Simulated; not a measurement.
Task: Coulomb parameter of the 5f shell of the nobelium ion No+ in the model configuration [Rn] 5f12 7s1 7p2, as a second difference U = [E(n + 1) + E(n - 1) - 2 E(n)] / (1)^2 with all orbitals relaxed. "Bare": the charge of the atom changes with n. "Screened": the 7p shell takes up the change at fixed total charge, which measures U(5f,5f) + U(7p,7p) - 2 U(5f,7p). Method: Dirac Kohn-Sham, PBE, spin-unpolarised, spherical densities, point nucleus; open shells are shared between the two j in proportion to 2j + 1; computed with a radial shooting solver on a logarithmic mesh with Libxc functionals. Estimate both.

Result: U(bare) = 14.807 eV, U(screened by 7p) = 7.088 eV, against the Slater integral F0(5f,5f) = 24.816 eV with frozen orbitals.

Run times: 5 timed runs behind this needed 0.25 to 0.27 s of wall time each (median 0.26 s), on one thread (processor not recorded).
